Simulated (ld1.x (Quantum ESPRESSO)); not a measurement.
## Building the ultrasoft potential for Ra (LDA (PZ), scalar-relativistic).

ld1.x (Quantum ESPRESSO) 7.5 was run on this input:

```
&input
   title='Ra', zed=88., rel=1, dft='PZ', iswitch=3,
   config='[Rn] 6d0 7s2 7p0',
   nld=3, rlderiv=3.75, eminld=-5.0, emaxld=5.0, deld=0.02
 /
 &inputp
   pseudotype=3, tm=.true., lloc=-1, rcloc=1.90,
   nlcc=.false.,
   which_augfun='PSQ', rmatch_augfun=2.30,
   file_pseudopw='Ra.UPF', file_wfcaegen='ae.wfc', file_wfcncgen='nc.wfc', file_beta='beta', file_chi='chi', file_wfcusgen='us.wfc'
 /
6
6S  1  0   2.00   0.00  2.10  2.40  0.0
7S  2  0   2.00   0.00  2.10  2.40  0.0
6P  2  1   6.00   0.00  2.70  3.05  0.0
7P  3  1   0.00   0.00  2.70  3.05  0.0
6D  3  2   0.00   0.00  2.65  3.45  0.0
6D  3  2   0.00   2.40  2.65  3.45  0.0
 &test
   configts(1)='6s2 6p6 6d0 7s2 7p0'
 /
```

Command:

```bash
ld1.x < Ra.in > Ra.out
```

Resulting log (shortened: banner, matrices, multipoles, cross overlaps and the repeated all-electron block are left out):

```
[... start of the log left out ...]
     s(5P/5P) =  1.000000  <r> =   0.8254  <r2> =    0.7653  r(max) =   0.7673
     s(4D/4D) =  1.000000  <r> =   0.3845  <r2> =    0.1702  r(max) =   0.3491
     s(6S/6S) =  1.000000  <r> =   1.6708  <r2> =    3.1240  r(max) =   1.5071
     s(5D/5D) =  1.000000  <r> =   0.9962  <r2> =    1.1309  r(max) =   0.8804
     s(4F/4F) =  1.000000  <r> =   0.3877  <r2> =    0.1772  r(max) =   0.3081
     s(6P/6P) =  1.000000  <r> =   2.0968  <r2> =    4.9701  r(max) =   1.8407
     s(6D/6D) =  1.000000  <r> =   4.2233  <r2> =   21.5831  r(max) =   3.0349
     s(7S/7S) =  1.000000  <r> =   4.6760  <r2> =   24.6973  r(max) =   3.9955
     s(7P/7P) =  1.000000  <r> =   6.7720  <r2> =   52.2058  r(max) =   5.7412

     ------------------------ End of All-electron run ------------------------

     --------------------- Generating US pseudopotential ---------------------

      Generating local potential from pseudized AE potential:
      Matching radius rcloc =   1.9000

      Local pseudo, rcloc= 1.911 Estimated cut-off energy=     6.83 Ry
      Wfc-us  6S rcutus= 2.393  Estimated cut-off energy=     9.40 Ry
      Wfc-us  7S rcutus= 2.393  Estimated cut-off energy=    18.15 Ry
      Wfc-us  6P rcutus= 3.073  Estimated cut-off energy=     8.96 Ry
      Wfc-us  7P rcutus= 3.073  Estimated cut-off energy=    16.16 Ry
      Wfc-us  6D rcutus= 3.482  Estimated cut-off energy=     9.25 Ry
      Wfc-us  6D rcutus= 3.482  Estimated cut-off energy=     8.68 Ry

      Problem with multipole  2  0:  5  2 l3=  2     -0.0000347

     Q pseudized with Bessel functions
     Expected ecutrho=      75.0601 due to l1=  2   l2=  2

 %%%%%%%%%%%%%%%%%%%%%%%%%%%%%%%%%%%%%%%%%%%%%%%%%%%%%%%%%%%%%%%%%%%%%%%%%%%%%%
     Error in routine chargeps (1):
     negative rho
 %%%%%%%%%%%%%%%%%%%%%%%%%%%%%%%%%%%%%%%%%%%%%%%%%%%%%%%%%%%%%%%%%%%%%%%%%%%%%%

     stopping ...
```

The run stopped because the spherical valence density built from the smooth waves and the augmentation charge turned negative at some radius.

The run took about 0.19 s on one core of a shared server CPU.
